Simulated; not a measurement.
CHClOSi, SMILES `O=C[Si]Cl` (charge 0, multiplicity 3).

Z-matrix (Å, degrees):
```
C
O 1 1.1953
H 1 1.1142 2 123.68
Si 1 1.9254 3 106.67 2 -179.97
Cl 4 2.0716 1 105.29 3 0.04
```
Charge 0, spin multiplicity 3.

**Question.** Give the CASSCF energy and the corrected energy for frozen-core fic-MRCISD+Q@CASSCF(2e,2o)/cc-pVTZ // PBE0-D3(BJ)/def2-TZVP run with an electronic-structure code.

**Answer.** 
```yaml
CASSCF energy: -861.7685 Ha  # equals ROHF: a triplet in (2e,2o) is a single configuration
corrected_energy: -862.4431 Ha
weight_of_the_reference: 0.857
```
